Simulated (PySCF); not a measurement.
Relativistic terms along the 14-electron series

Hartree-Fock calculated with PySCF 2.14 for the closed shells 1s1/2, 2s1/2, 2p1/2, 2p3/2, 3s1/2, 3p1/2, each ion in its own even-tempered s, p basis with a Gaussian nucleus. DC is four-component Dirac-Coulomb; Gaunt and Breit enter at first order (for levels, after relaxing the spinors in their mean field); X2C-1e keeps the bare 1/r₁₂; QED is absent.

Interval 2p3/2 − 2p1/2 (occupied levels) in eV:

```json
{"ion": "Tc²⁹⁺", "bare X2C-1e": "136.7", "screened X2C-1e": "130.5", "DC": "129.8", "DC+Breit": "127.8", "bare/DC+Breit": "1.070", "screened/DC+Breit": "1.021"}
{"ion": "Sn³⁶⁺", "bare X2C-1e": "259.2", "screened X2C-1e": "248.8", "DC": "247.7", "DC+Breit": "244.3", "bare/DC+Breit": "1.061", "screened/DC+Breit": "1.018"}
{"ion": "La⁴³⁺", "bare X2C-1e": "456.0", "screened X2C-1e": "439.5", "DC": "438.2", "DC+Breit": "432.5", "bare/DC+Breit": "1.054", "screened/DC+Breit": "1.016"}
{"ion": "Gd⁵⁰⁺", "bare X2C-1e": "757.6", "screened X2C-1e": "732.5", "DC": "731.0", "DC+Breit": "722.2", "bare/DC+Breit": "1.049", "screened/DC+Breit": "1.014"}
{"ion": "Au⁶⁵⁺", "bare X2C-1e": "1960", "screened X2C-1e": "1904", "DC": "1905", "DC+Breit": "1884", "bare/DC+Breit": "1.041", "screened/DC+Breit": "1.011"}
{"ion": "Ra⁷⁴⁺", "bare X2C-1e": "3260", "screened X2C-1e": "3172", "DC": "3177", "DC+Breit": "3143", "bare/DC+Breit": "1.037", "screened/DC+Breit": "1.009"}
{"ion": "Es⁸⁵⁺", "bare X2C-1e": "5839", "screened X2C-1e": "5688", "DC": "5707", "DC+Breit": "5647", "bare/DC+Breit": "1.034", "screened/DC+Breit": "1.007"}
{"ion": "Sg⁹²⁺", "bare X2C-1e": "8353", "screened X2C-1e": "8139", "DC": "8178", "DC+Breit": "8091", "bare/DC+Breit": "1.032", "screened/DC+Breit": "1.006"}
```

**Question.** Estimate the missing row, Lu⁵⁷⁺.

**Answer.** The calculation gives bare X2C-1e 1204; screened X2C-1e 1167; DC 1166; DC+Breit 1152; bare/DC+Breit 1.045; screened/DC+Breit 1.013.

The bare one-electron operator overshoots most at low Z (ratio 1.07 for Tc²⁹⁺, 1.03 for Sg⁹²⁺), because the two-electron spin-orbit terms, set mainly by the inner electrons, fall against the nuclear term as σ/Z; here (ratio − 1) × Z is 3.0 for the first ion and 3.4 for the last. From Z = 50 to 106 the DC+Breit interval grows as Z to the power 4.66.

Timing: 9 timed runs behind this took 53 s to 2.3 min of wall time each (median 70 s), on one thread of various AMD EPYC, Arm Neoverse and Intel Xeon processors. The hosts were shared with other jobs.
